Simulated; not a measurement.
Start from `[CH3][Al]([OH])[SiH3]` and change one atom or group to get `[CH3][Al]([NH2])[OH]`.

PBE0-D4/def2-TZVP geometries, multiplicity 1. Each molecule was computed in one conformer, which needn't be the lowest.

| property | `[CH3][Al]([OH])[SiH3]` |
| --- | --- |
| ideal-gas entropy at 298 K and 1 bar (rigid rotor, harmonic PBE0-D4/def2-TZVP) / J/(mol·K) | 380 |
| size of the dipole moment (B3LYP/def2-TZVPP) / D | 0.14 |
| HOMO energy (PBE0/def2-TZVPP) / eV | -7.30 |
| HOMO energy (ωB97M-V/def2-TZVPP) / eV | -9.32 |
| LUMO energy (PBE0/def2-TZVPP) / eV | -1.06 |
| HOMO–LUMO gap (B3LYP/def2-TZVPP) / eV | 5.87 |

(1) What does the change do to each property? (An estimate is asked.)

Results:

(1) The program gave:
| property | `[CH3][Al]([NH2])[OH]` | shift |
| --- | --- | --- |
| ideal-gas entropy at 298 K and 1 bar (rigid rotor, harmonic PBE0-D4/def2-TZVP) / J/(mol·K) | 346 | -34 |
| size of the dipole moment (B3LYP/def2-TZVPP) / D | 1.82 | 1.68 |
| HOMO energy (PBE0/def2-TZVPP) / eV | -7.27 | 0.03 |
| HOMO energy (ωB97M-V/def2-TZVPP) / eV | -9.69 | -0.37 |
| LUMO energy (PBE0/def2-TZVPP) / eV | 0.13 | 1.19 |
| HOMO–LUMO gap (B3LYP/def2-TZVPP) / eV | 6.83 | 0.96 |

The zero-point energy changes by 3.4 kJ/mol with -3 modes. Dipoles are sizes alone; their direction can turn. Modes under 60 cm⁻¹, often nearly free rotors, make the harmonic entropy too high.

B3LYP here is the variant with VWN-RPA as its local correlation; programs differ in this.

Positive LUMOs are unbound, so they and the gaps depend on the basis.

Wall-clock times of runs on species here (10 to 11 atoms): PBE0-D4/def2-TZVPP single point (2 runs), 2.8 to 3.1 s each; B97M-V/def2-TZVPP single point (2 runs), 7 s each; wB97M-V/def2-TZVPP single point (2 runs), 11 s each; PBE0-D4/def2-TZVP relaxation (2 runs), 21 to 85 s each; PBE0-D4/def2-TZVP vibrational analysis (2 runs), 2.2 to 2.7 min each. They ran on 2 threads of Intel Xeon Platinum 8488C (where recorded). Some hosts were shared with other jobs. The program was a development build.
